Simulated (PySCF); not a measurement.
**Telling isomers of C₈H₁₆N₂ apart by NMR**

Non-relativistic Hamiltonian, single conformer, one averaged value for each set of equivalent atoms, gas phase. PBE0/pcSseg-1 with gauge-including orbitals; geometry from GFN2-xTB; PySCF 2.14.0 with density-fitted response routines.

Shifts are taken against calculated references (same method and geometry level): 1H (σref 31.72), 13C (σref 186.93) against TMS. Where no couplings were computed, multiplicities follow the n + 1 count of equivalent neighbours, and m marks all less simple cases (inequivalent or close neighbours, rings, F or P nearby). Shifts are as computed. Against solution values, carbons near 30 ppm lie about +3 ppm off and those near 130 ppm about +5 ppm. Of 1211 compounds with measured shifts, 218 miss one by over three times the rms of a fit or turn the order of signals round; such compounds aren't used in these exercises. OH and NH positions are gas-phase values without hydrogen bonding to other molecules.

(1) Tabulate the signals of `CC/C(C)=N/N=C/C(C)C`, `C=C/C(CC(C)(C)C)=N/N` and their relative energies.

(2) What is the quickest way to tell CC/C(C)=N/N=C/C(C)C from C=C/C(CC(C)(C)C)=N/N?

Results:

(1) 
```tsv
SMILES	carbon types	δC	δH	E rel. (kcal/mol)
CC/C(C)=N/N=C/C(C)C	1×C 2×CH 1×CH2 4×CH3	141.4, 140.8, 38.9, 38.5, 23.0, 15.7, 15.4	6.20 (d, 1H), 2.46 (m, 1H), 2.26 (q, 2H), 1.71 (s, 3H), 1.14 (t, 3H), 1.12 (d, 6H)	0.0
C=C/C(CC(C)(C)C)=N/N	2×C 1×CH 2×CH2 3×CH3	151.3, 146.2, 116.1, 36.3, 35.7, 33.2	6.77 (m, 1H), 5.47 (br s, 2H), 5.36 (m, 1H), 5.28 (m, 1H), 2.10 (s, 2H), 0.99 (s, 9H)	3.4
```

Energies are electronic energies at PBE0/pcSseg-1 on these geometries, without zero-point or thermal terms, each for the one conformer computed, which needn't be the lowest.

(2) Count the carbon signals: 7 against 6. The first has an sp3 CH at 38.9 ppm, the second a terminal =CH2 carbon at 116.1 ppm. Their most deshielded carbons lie at 141.4 and 151.3 ppm. In the proton spectra the most deshielded non-exchanging signals are 6.20 (d, 1H) and 6.77 (m, 1H).

Cost: of two timed runs behind this (PBE0/pcSseg-1 NMR shielding; inputs of 26 atoms), the shorter needed 75 s of wall time and the longer 2.8 min, on one thread of Arm Neoverse V1 (where recorded). Some hosts were shared with other jobs, which can slow a run.
